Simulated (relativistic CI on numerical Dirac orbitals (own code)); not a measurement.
## What each ingredient does to the levels of Db LXX

Base calculation: Dirac-Coulomb-Breit CI, KLI orbitals optimised for each configuration, model QED, unscaled Slater integrals.

Configurations in the expansion (outside the closed core [Ar] 3d10): 4s²4p⁶, 4s²4p⁵4d, 4s²4p⁵4f, 4s4p⁶4d, 4s4p⁶4f, 4s²4p⁵5s, 4p⁶4d4f, 4p⁶4d², 4p⁵4d³, 4p⁵4d²4f, 4p⁵4d²5s, 4p⁶4f², 4p⁵4d4f², 4p⁵4f³, 4p⁵4f²5s. Double excitations out of closed p, d and f shells are left out; levels of such configurations are missing from the list, as are those of other unlisted configurations, and high levels can miss mixing partners.

Variants: (1) non-relativistic limit. Shifts of the energy above 4s²4p⁶ ¹S0, in eV, for the lowest level and the first level of each name with at least 55 % of one term (blank where a level changes its place among those of its configuration and J or its character, or is not in the variant):

| Level | Base | Δ(1) |
| --- | --- | --- |
| 4s²4p⁶ ¹S0 | 0.00 | 0.00 |
| 4s²4p⁵4d ³P°0 | 263.56 | -23.25 |
| 4s²4p⁵4d ³P°1 | 273.76 | -33.44 |
| 4s²4p⁵4d ³F°4 | 389.69 | -143.37 |
| 4s²4p⁵4d ³D°3 | 402.62 | -143.57 |
| 4s²4p⁵4d ¹P°1 | 431.89 |  |
| 4s²4p⁵4f ³D1 | 708.05 | -144.50 |
| 4s²4p⁵4f ³D2 | 717.94 | -154.39 |
| 4s²4p⁵4f ³G5 | 750.92 | -186.22 |
| 4s²4p⁵4f ³F4 | 762.21 |  |
| 4s²4p⁵4f ¹D2 | 762.88 |  |
| 4s²4p⁵4d ³F°2 | 906.86 |  |
| 4s4p⁶4d ³D1 | 1126.68 | -712.55 |
| 4s4p⁶4d ³D2 | 1132.53 | -718.40 |
| 4s4p⁶4d ³D3 | 1243.95 | -829.83 |
| 4s4p⁶4d ¹D2 | 1257.76 | -824.62 |
| 4s²4p⁵4f ³G3 | 1350.26 |  |
| 4s4p⁶4f ³F°2 | 1568.89 | -832.71 |
| 4s4p⁶4f ³F°3 | 1572.09 | -835.90 |
| 4s4p⁶4f ³F°4 | 1606.14 | -869.96 |
| 4s4p⁶4f ¹F°3 | 1612.63 | -869.98 |
| 4s²4p⁵5s ³P°2 | 1690.55 |  |

At this charge energies of transitions that change n are usually good to better than 1 %, and those within a shell (Δn = 0) to a few per cent.

Ionisation energy from the two ground configurations alone: base 5263.68 eV. The NIST ASD value (theoretical) is 5260 eV.

LS names give the leading component of a level, which can be under half, so a name can repeat, a term be missing and a line seem to break the LS rules.

Timing: of two timed runs behind this, the shorter took 0.78 s of wall time and the longer 1.3 s, on one thread of Arm Neoverse V2. The hosts were shared, so the times are rough.
